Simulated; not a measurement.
Minus the highest occupied eigenvalue as an estimate of the ionisation energy, Am80+ to Am94+. The LB94 potential has the -1/r tail that LDA and GGA lack but no energy functional. Method: scalar-relativistic Kohn-Sham, LB94 model potential, spin-polarised, spherical densities, finite nucleus; open shells are filled with parallel spins first (spin-orbit coupling, left out, can overturn this in heavy ions); Fermi nuclear charge, rms radius 5.9048 fm; computed with a radial shooting solver on a logarithmic mesh with Libxc functionals.

species	configuration	HOMO	-e(HOMO) (eV)	<r> (bohr)	IE, NIST (eV)	kind
Am80+	[Ne] 3s2 3p3	3p up	11339.9	0.134	11000	theory
Am81+	[Ne] 3s2 3p2	3p up	11513.4	0.134	12400	theory
Am82+	[Ne] 3s2 3p1	3p up	11687.2	0.133	12600	theory
Am83+	[Ne] 3s2	3s	13073.3	0.131	13000	theory
Am84+	[Ne] 3s1	3s up	13259.5	0.131	13190	theory
Am85+	[Ne]	2p	28232	0.0504	27110	theory
Am86+	[He] 2s2 2p5	2p down	28689	0.0502	27550	theory
Am87+	[He] 2s2 2p4	2p down	29142	0.0499	28040	theory
Am88+	[He] 2s2 2p3	2p up	29703	0.0496	28500	theory
Am89+	[He] 2s2 2p2	2p up	30170	0.0494	33700	theory
Am90+	[He] 2s2 2p1	2p up	30634	0.0491	34300	theory
Am91+	[He] 2s2	2s	35177	0.0528	35100	theory
Am92+	[He] 2s1	2s up	35648	0.0526	35549	theory
Am93+	[He]	1s	140224	0.0129	139770	theory
Am94+	1s1	1s up	142246	0.0129	142154	theory

Reference values: NIST Atomic Spectra Database (exp. = measured, semi-emp. = semi-empirical, theory = theoretical value adopted there). Open shells are spherical and high-spin; term and fine-structure splittings are not resolved. Spin-orbit splitting is averaged out at the scalar-relativistic level.

Time and hardware: 15 timed runs behind this took 0.04 to 0.16 s of wall time each (median 0.11 s), on one thread (processor not recorded).
